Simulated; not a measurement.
All-electron atom: Bi2+ in [Xe] 4f14 5d10 6s1 6p2 (not the ground configuration).

Calculated with a radial shooting solver on a logarithmic mesh with Libxc functionals: Dirac Kohn-Sham, PBE, spin-unpolarised, spherical densities, finite nucleus; open shells are shared between the two j in proportion to 2j + 1; Fermi nuclear charge, rms radius 5.5211 fm.

Energy parts (hartree):
part                       energy
total                 -21573.5898
kinetic                25197.9910
electron-nucleus      -54613.3207
Hartree                 8239.6764
exchange-correlation    -397.9365

Orbitals (lengths in bohr, moments of r in powers of bohr):
orbital      occ.  eigenvalue (hartree)   <1/r>       <r^4>  small-component weight
1s1/2           2             -3324.741   103.2   3.333e-07                1.00e-01
2s1/2           2             -597.4596   25.57  0.00004750                2.32e-02
2p1/2           2             -574.3348   25.54  0.00002789                2.33e-02
2p3/2           4             -489.0980   20.24  0.00004565                2.05e-02
3s1/2           2             -144.7421   9.375    0.001711                7.84e-03
3p1/2           2             -134.2282   9.289    0.001478                7.79e-03
3p3/2           4             -115.1441   7.903    0.002122                6.95e-03
3d3/2           4             -97.81440   7.803    0.001385                6.84e-03
3d5/2           6             -93.76789   7.497    0.001542                6.61e-03
4s1/2           2             -33.76605   3.986     0.03716                2.71e-03
4p1/2           2             -29.18172   3.878     0.03902                2.62e-03
4p3/2           4             -24.47874   3.399     0.05504                2.29e-03
4d3/2           4             -16.99792   3.204     0.06284                2.09e-03
4d5/2           6             -16.11994   3.097     0.06954                2.01e-03
4f5/2           6              -6.41316   2.766      0.1013                1.65e-03
4f7/2           8              -6.21137   2.725      0.1071                1.62e-03
5s1/2           2              -6.48485   1.668      0.8611                7.45e-04
5p1/2           2              -4.89398   1.548       1.146                6.57e-04
5p3/2           4              -3.98788   1.372       1.690                5.54e-04
5d3/2           4              -1.76022   1.097       4.504                3.68e-04
5d5/2           6              -1.64825   1.057       5.177                3.46e-04
6s1/2           1              -1.16497  0.6283       32.91                1.33e-04
6p1/2    0.666667              -0.81175  0.5302       64.06                9.51e-05
6p3/2     1.33333              -0.70826  0.4738       94.87                7.80e-05
7s1/2           0              -0.37887  0.2737       813.1                3.18e-05

The highest occupied level is 6p3/2 at -19.273 eV. Summed over all electrons, <r^2> = 51.85 bohr^2, which gives a Langevin (diamagnetic) susceptibility term of -41.1 x 10^-6 cm^3/mol. The electron density at the nucleus is 2.969e+06 e/bohr^3.

Run on one thread of a shared host, so times are rough (Arm Neoverse V2): 0.18 s of CPU time, 0.18 s wall, 15 iterations on 2338 mesh points.
